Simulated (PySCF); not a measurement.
C5H5, charge +1, singlet, at a GFN2-xTB geometry (a state made from the parent by changing its charge); PySCF with DF-R2SCAN/def2-SVP.

Here is a job for PySCF.
```python
from pyscf import gto, scf, dft

mol = gto.Mole()
mol.atom = '''
    C     0.500745    0.818192   -0.329882
    C    -0.705862    1.170094   -0.088733
    C    -1.009651   -0.279132    0.338490
    C     0.262979   -1.107492    0.193110
    C     1.271335   -0.335880   -0.262403
    H    -1.359705    2.012629   -0.113411
    H    -1.348749   -0.270467    1.378817
    H    -1.802422   -0.671869   -0.305416
    H     0.292823   -2.155447    0.434830
    H     2.300774   -0.509533   -0.498311
'''
mol.basis = 'def2-svp'
mol.charge = 1
mol.spin = 0
mol.verbose = 4
mol.build()

mf = dft.RKS(mol)
mf.xc = 'r2scan'
mf.level_shift = 1.0
mf.max_cycle = 100
mf = mf.density_fit(auxbasis='def2-universal-jkfit')
mf.kernel()
```

**Question.** Predict the main parts of the log of this PySCF run.

**Answer.** 
```
PySCF version 2.14.0

[INPUT] verbose = 4
[INPUT] num. atoms = 10
[INPUT] num. electrons = 34
[INPUT] charge = 1
[INPUT] spin (= nelec alpha-beta = 2S) = 0
[INPUT] symmetry False subgroup None
[INPUT] Mole.unit = angstrom
[INPUT] Symbol           X                Y                Z      unit          X                Y                Z       unit  Magmom
[...]
nuclear repulsion = 150.763288515988
number of shells = 45
number of NR pGTOs = 155
number of NR cGTOs = 95
basis = def2-svp
ecp = {}

******** <class 'pyscf.df.df_jk.DFRKS'> ********
method = DFRKS
initial guess = minao
damping factor = 0
level_shift factor = 1.0
DIIS = <class 'pyscf.scf.diis.CDIIS'>
diis_start_cycle = 1
diis_space = 8
diis_damp = 0
SCF conv_tol = 1e-09
SCF conv_tol_grad = None
SCF max_cycles = 100
direct_scf = False
XC library pyscf.dft.libxc version 7.1.2
    S. Lehtola, C. Steigemann, M. J. T. Oliveira, and M. A. L. Marques,  SoftwareX 7, 1–5 (2018)
XC functionals = r2scan
    J. W. Furness, A. D. Kaplan, J. Ning, J. P. Perdew, and J. Sun,  J. Phys. Chem. Lett. 11, 8208–8215 (2020)
    J. W. Furness, A. D. Kaplan, J. Ning, J. P. Perdew, and J. Sun,  J. Phys. Chem. Lett. 11, 9248–9248 (2020)
    J. W. Furness, A. D. Kaplan, J. Ning, J. P. Perdew, and J. Sun,  J. Phys. Chem. Lett. 11, 8208–8215 (2020)
    J. W. Furness, A. D. Kaplan, J. Ning, J. P. Perdew, and J. Sun,  J. Phys. Chem. Lett. 11, 9248–9248 (2020)
radial grids:
    Treutler-Ahlrichs [JCP 102, 346 (1995); DOI:10.1063/1.469408] (M4) radial grids

becke partition: Becke, JCP 88, 2547 (1988); DOI:10.1063/1.454033
pruning grids: <function nwchem_prune>
grids dens level: 3
symmetrized grids: False
atomic radii adjust function: <function treutler_atomic_radii_adjust>
small_rho_cutoff = 0
Set gradient conv threshold to 3.16228e-05
Initial guess from minao.
tot grids = 119632
init E= -193.786123615103
[...]
cycle= 1 E= -192.697022346017  delta_E= 1.09  |g|= 0.657  |ddm|= 3.33
[...]
cycle= 2 E= -192.823701285235  delta_E= -0.127  |g|= 0.192  |ddm|= 0.583
[...]
cycle= 3 E= -192.836369737248  delta_E= -0.0127  |g|= 0.0948  |ddm|= 0.264
[...]
cycle= 4 E= -192.840009599705  delta_E= -0.00364  |g|= 0.0555  |ddm|= 0.157
[...]
cycle= 5 E= -192.841337343615  delta_E= -0.00133  |g|= 0.0332  |ddm|= 0.0977
[...]
cycle= 6 E= -192.841829871527  delta_E= -0.000493  |g|= 0.02  |ddm|= 0.0599
[...]
cycle= 7 E= -192.842013353868  delta_E= -0.000183  |g|= 0.0129  |ddm|= 0.0368
[...]
cycle= 8 E= -192.842089112401  delta_E= -7.58e-05  |g|= 0.00858  |ddm|= 0.0224
[...]
cycle= 9 E= -192.842121709843  delta_E= -3.26e-05  |g|= 0.00588  |ddm|= 0.0135
[...]
cycle= 10 E= -192.842136902495  delta_E= -1.52e-05  |g|= 0.00403  |ddm|= 0.00813
[...]
cycle= 11 E= -192.842143972372  delta_E= -7.07e-06  |g|= 0.00288  |ddm|= 0.00498
[...]
cycle= 12 E= -192.842147476187  delta_E= -3.5e-06  |g|= 0.00215  |ddm|= 0.00322
[...]
cycle= 13 E= -192.842149376165  delta_E= -1.9e-06  |g|= 0.0016  |ddm|= 0.00211
[...]
cycle= 14 E= -192.842150441257  delta_E= -1.07e-06  |g|= 0.00117  |ddm|= 0.00143
[...]
cycle= 15 E= -192.842151014072  delta_E= -5.73e-07  |g|= 0.000906  |ddm|= 0.000985
[...]
cycle= 16 E= -192.842151347466  delta_E= -3.33e-07  |g|= 0.000708  |ddm|= 0.000709
[...]
cycle= 17 E= -192.842151549328  delta_E= -2.02e-07  |g|= 0.000547  |ddm|= 0.000515
[...]
cycle= 18 E= -192.842151669687  delta_E= -1.2e-07  |g|= 0.000431  |ddm|= 0.000383
[...]
cycle= 19 E= -192.842151743897  delta_E= -7.42e-08  |g|= 0.000341  |ddm|= 0.00029
[...]
cycle= 20 E= -192.842151790608  delta_E= -4.67e-08  |g|= 0.000269  |ddm|= 0.000224
[...]
cycle= 21 E= -192.842151819797  delta_E= -2.92e-08  |g|= 0.000214  |ddm|= 0.000175
[...]
cycle= 22 E= -192.842151838335  delta_E= -1.85e-08  |g|= 0.000172  |ddm|= 0.000138
[...]
cycle= 23 E= -192.84215185038  delta_E= -1.2e-08  |g|= 0.000138  |ddm|= 0.00011
[...]
cycle= 24 E= -192.842151858138  delta_E= -7.76e-09  |g|= 0.000112  |ddm|= 8.81e-05
[...]
cycle= 25 E= -192.842151863266  delta_E= -5.13e-09  |g|= 9e-05  |ddm|= 7.11e-05
[...]
cycle= 26 E= -192.842151866552  delta_E= -3.29e-09  |g|= 7.46e-05  |ddm|= 5.74e-05
[...]
cycle= 27 E= -192.84215186875  delta_E= -2.2e-09  |g|= 6.17e-05  |ddm|= 4.65e-05
[...]
cycle= 28 E= -192.842151870231  delta_E= -1.48e-09  |g|= 5.07e-05  |ddm|= 3.79e-05
[...]
cycle= 29 E= -192.842151871225  delta_E= -9.93e-10  |g|= 4.17e-05  |ddm|= 3.1e-05
[...]
cycle= 30 E= -192.842151871891  delta_E= -6.67e-10  |g|= 3.45e-05  |ddm|= 2.53e-05
[...]
cycle= 31 E= -192.84215187234  delta_E= -4.49e-10  |g|= 2.87e-05  |ddm|= 2.08e-05
[...]
Extra cycle  E= -192.84215187206  delta_E= 2.8e-10  |g|= 6.6e-05  |ddm|= 0.000138
converged SCF energy = -192.84215187206
```
